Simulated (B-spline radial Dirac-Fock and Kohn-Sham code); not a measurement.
Elastic scattering of 300 eV electrons by neutral protactinium

Method: relativistic (Dirac) partial waves in the static field of the Dirac-Fock atom with Furness-McCarthy exchange, without polarisation or absorption potentials. Computed with a B-spline atomic structure program.

The run's input, task.json:

```json
{"items": [{
  "Z": 91,
  "q": 0,
  "cfg": [[1, 0, 2], [2, 0, 2], [2, 1, 6], [3, 0, 2], [3, 1, 6], [3, 2, 10], [4, 0, 2], [4, 1, 6], [4, 2, 10], [4, 3, 14], [5, 0, 2], [5, 1, 6], [5, 2, 10], [5, 3, 2], [6, 0, 2], [6, 1, 6], [6, 2, 1], [7, 0, 2]],
  "A": 231,
  "rrms": 5.6995,
  "do": "elastic",
  "energies": [[300, 0]],
  "theta": [0, 1, 2, 3, 5, 7, 10, 15, 20, 25, 30, 40, 50, 60, 70, 80, 90, 100, 110, 120, 130, 140, 150, 160, 170, 180]
}]}
```

Launch: `python xray2_run.py task.json out`

| θ (°) | dσ/dΩ (a₀²/sr) | Sherman function |
| --- | --- | --- |
| 0 | 252 | 0.000 |
| 1 | 246 | 0.000 |
| 2 | 228 | -0.001 |
| 3 | 202 | -0.001 |
| 5 | 140 | -0.002 |
| 7 | 85.2 | -0.003 |
| 10 | 37.0 | -0.005 |
| 15 | 14.0 | 0.007 |
| 20 | 9.98 | 0.030 |
| 25 | 7.47 | 0.047 |
| 30 | 4.56 | 0.061 |
| 40 | 0.542 | 0.002 |
| 50 | 0.905 | -0.155 |
| 60 | 1.87 | -0.036 |
| 70 | 1.10 | 0.035 |
| 80 | 0.109 | 0.357 |
| 90 | 0.145 | -0.256 |
| 100 | 0.435 | -0.207 |
| 110 | 0.283 | -0.264 |
| 120 | 0.106 | -0.193 |
| 130 | 0.199 | 0.107 |
| 140 | 0.176 | 0.147 |
| 150 | 0.00306 | 0.925 |
| 160 | 0.307 | -0.064 |
| 170 | 1.18 | -0.017 |
| 180 | 1.69 | 0.000 |

Task: What integrated cross sections go with this distribution?

Result: The total elastic cross section is 24.4 a₀², the first transport cross section 5.23 a₀² and the second, weighted with (3/2) sin²θ, 8.16 a₀². The mean deflection is ⟨1 − cos θ⟩ = 0.214, and 6.7 % of the collisions scatter beyond 90°.

On this grid of angles the cross section has minima near 40°, 80°, 120°, 150°, from interference among the few low partial waves with large phase shifts.

Phase shifts modulo π (rad) for κ = −1 to −5: 1.192, -1.219, -0.578, -0.288, -0.191.
